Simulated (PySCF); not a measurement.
## A survey of ¹⁵N NMR shifts

PySCF 2.14 calculation with GFN2-xTB structure and σ from GIAO-PBE0/pcSseg-1; a single conformation, no solvent model, fast rotation and ring inversion assumed for equivalent nuclei, non-relativistic Hamiltonian.

Shieldings were converted by a linear fit to measured shifts: ¹⁵N: δ = -148.07 − 0.921σ (rms 6.3 ppm, 71 shifts vs CH3NO2, solution or neat liquid). Occasional misses reach two or three times the rms, and more in compound classes unlike the fitted ones.

Problem. Give the ¹⁵N shifts of `Cn1cncn1`, `N[Si@H](CCCO)O[SiH3]`, `CC/C=N\[SiH3]`, `CC[Si@H](C#N)[SiH2]C(Cl)Cl`.

Solution. 
```json
{"compound": "[CH3:1][n:2]1[cH:3][n:4][cH:5][n:6]1", "environment": "N6: pyridine-type nitrogen of an azole", "δ (ppm)": "-82.6"}
{"compound": "[CH3:1][n:2]1[cH:3][n:4][cH:5][n:6]1", "environment": "N4: pyridine-type nitrogen of an azole", "δ (ppm)": "-121.0"}
{"compound": "[CH3:1][n:2]1[cH:3][n:4][cH:5][n:6]1", "environment": "N2: pyrrole-type ring nitrogen", "δ (ppm)": "-181.0"}
{"compound": "N[Si@H](CCCO)O[SiH3]", "environment": "nitrogen bonded to Si, 2 H", "δ (ppm)": "-359.8"}
{"compound": "CC/C=N\\[SiH3]", "environment": "imine nitrogen", "δ (ppm)": "-57.4"}
{"compound": "CC[Si@H](C#N)[SiH2]C(Cl)Cl", "environment": "nitrile nitrogen", "δ (ppm)": "-54.8"}
```

Timing: 4 timed runs behind this (PBE0/pcSseg-1 NMR shielding; inputs of 11 to 21 atoms) took 13 to 41 s of wall time each, on one thread of various AMD EPYC, Arm Neoverse and Intel Xeon processors. The hosts were shared, so the times are rough.
